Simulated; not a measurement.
Consider the ligand exchange at a Ga–F bond: `C[N](C)[Ga]([F])[N](C)C` + NH₃ → `C[N](C)[Ga]([NH2])[N](C)C` + H–F.

Gas-phase electronic energies from the program, PBE0-D4/def2-TZVP geometries. CCSD(T)/CBS is the MP2 limit (def2-TZVPP, def2-QZVPP) plus CCSD(T) − MP2 in def2-TZVPP, frozen cores. This one scheme is used for every species. Functionals use def2-TZVPP. B3LYP here is the variant with VWN-RPA as its local correlation; programs differ in this. HSE06 is defined as in plane-wave codes. For Ga outer-core shells are correlated without core-valence functions, which leaves a few kJ/mol of doubt a bond. Scalar relativity is left out up to krypton. Each species was taken in one conformer, which may not be the lowest.

```tsv
level	ΔE (kJ/mol)	difference from CCSD(T)/CBS
PBE-D4	66.6	7.5
revPBE-D4	62.9	3.8
BLYP-D4	71.1	12.0
B97M-V	78.5	19.4
PBE0-D4	64.1	5.0
B3LYP-D4	69.6	10.5
r2SCANh-D4	70.4	11.3
r2SCAN0-D4	68.1	9.0
HSE06-D4	64.2	5.1
BHLYP-D4	70.5	11.4
CAM-B3LYP-D4	71.6	12.5
ωB97X-V	71.2	12.1
B2PLYP	73.8	14.7
PBE-QIDH	65.2	6.1
revPBE	76.5	17.4
BLYP	83.1	24.0
r2SCAN	74.1	15.0
PBE0	69.7	10.6
B3LYP	79.1	20.0
r2SCANh	72.5	13.4
r2SCAN0	70.5	11.4
HSE06	69.5	10.4
BHLYP	78.2	19.1
CAM-B3LYP	77.3	18.2
LC-ωPBE	71.5	12.4
RPA@PBE/def2-TZVPP	64.2	5.1
HF/def2-SVP	89.2	30.1
MP2/def2-SVP	76.8	17.7
CCSD/def2-SVP	79.9	20.8
CCSD(T)/def2-SVP	78.4	19.3
HF/def2-TZVPP	82.9	23.8
MP2/def2-TZVPP	60.5	1.4
SCS-MP2/def2-TZVPP	66.7	7.6
CCSD/def2-TZVPP	65.6	6.5
CCSD(T)/def2-TZVPP	63.5	4.4
MP2/def2-QZVPP	58.3	-0.8
SCS-MP2/def2-QZVPP	64.9	5.8
HF/CBS(def2)	84.1	25.0
MP2/CBS(def2)	56.0	-3.1
CCSD/CBS(def2)	61.1	2.0
CCSD(T)/CBS	59.1	0
```

Largest T1 diagnostic among the species: 0.013.

The D4 term adds −9.5 kJ/mol with B3LYP and −5.6 kJ/mol with PBE0; it sums over pairs of atoms, weighted by their polarisabilities, and B3LYP, whose exchange is more repulsive, gets the larger term. From r2SCAN to r2SCAN0 (25 % exact exchange), in def2-TZVPP and without D4, ΔE moves by −3.6 kJ/mol.

CCSD(T)/CBS has its own doubt, a few kJ/mol and more with outer-core shells, so smaller differences from it don't rank the levels.

Wall times of runs on species here (2 to 22 atoms): BHLYP-D4/def2-TZVPP single point (4 runs), 0.2 to 6 s each on 2 to 4 threads, plus one NVIDIA H100 GPU for 2 of the runs; PBE-D4/def2-TZVPP single point (4 runs), 0.2 to 8.5 s each on 2 to 4 threads, plus one NVIDIA H100 GPU for 2 of the runs; PBE0-D4/def2-TZVP vibrational analysis (2 runs), 1.2 to 7.5 s each on 2 threads; CCSD(T)/def2-TZVPP single point (4 runs), 0.25 s to 2.5 min each on 2 to 4 threads, plus one NVIDIA H100 GPU for 2 of the runs. The processor was AMD EPYC 7R13 (where recorded). Some hosts and some GPUs were shared with other jobs. The program was a development build.
